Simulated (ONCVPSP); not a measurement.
**Building the ONCV potential for nobelium (No) (LDA (Perdew-Zunger), fully relativistic).**

No (Z = 102), optimised norm-conserving Vanderbilt (ONCV), made with ONCVPSP 4.0.1 (LDA (Perdew-Zunger), fully relativistic). Core [Xe] 4f14 5d10 5f14, reference 6s2 6p6 7s2. Waves: 6s+7s: rc 1.95 bohr, ncon 3, nbas 6, qcut 6.9 1/bohr, 2 projectors; 6p: rc 1.75 bohr, ncon 5, nbas 9, qcut 4.9 1/bohr, 2 projectors, debl 2.6 Ha; d scattering state at 0.44 Ha: rc 1.50 bohr, ncon 4, nbas 7, qcut 7.6 1/bohr, 2 projectors, debl 3.4 Ha. Local part: polynomial inside 1.15 bohr (lpopt 2, dvloc0 -1 Ha). Core correction: Teter function, fcfact 3.75, rcfact 1.1.

Open shells are filled in proportion to 2j + 1.

All-electron outer shells of the reference configuration (LDA (Perdew-Zunger), scalar-relativistic, ld1.x):

| shell | level (eV) | outermost node (bohr) | outermost maximum (bohr) |
| --- | --- | --- | --- |
| 6p | -25.85 | 0.73 | 1.35 |
| 5f | -5.94 | 0.36 | 0.79 |
| 7s | -4.35 | 1.45 | 3.08 |

**Question.** Estimate the cutoffs (Ha) at which the residual kinetic energy of the hardest occupied pseudo-wave falls to 1 and 0.1 mHa per electron.

**Answer.** 62 Ha and 83 Ha.

**Question.** Does the potential have ghost states?

**Answer.** Ghosts flagged at negative energy: d5/2 at -80.9 eV, d3/2 at -73.6 eV; GHOST(+) flagged for s at 98.4 eV. A true bound ghost makes a file unfit for plane-wave use.

**Question.** Which valence shell sets the plane-wave cutoff?

**Answer.** 6p: 62 Ha for 1 mHa per electron, against 16 Ha for 6s.

**Question.** Tests: 6s2 6p6 7s1; 6s2 6p6 7s0; 6s2 6p6 7s1.5; 6s2 6p6 7s0 7p2. Which has the largest error in its energy relative to the reference configuration, and how large is it?

**Answer.** 6s2 6p6 7s0, with +42 meV (all-electron minus pseudo) on +20.43 eV.

Cost: the ONCVPSP run behind this took 11 s (wall time) on one thread (processor not recorded).
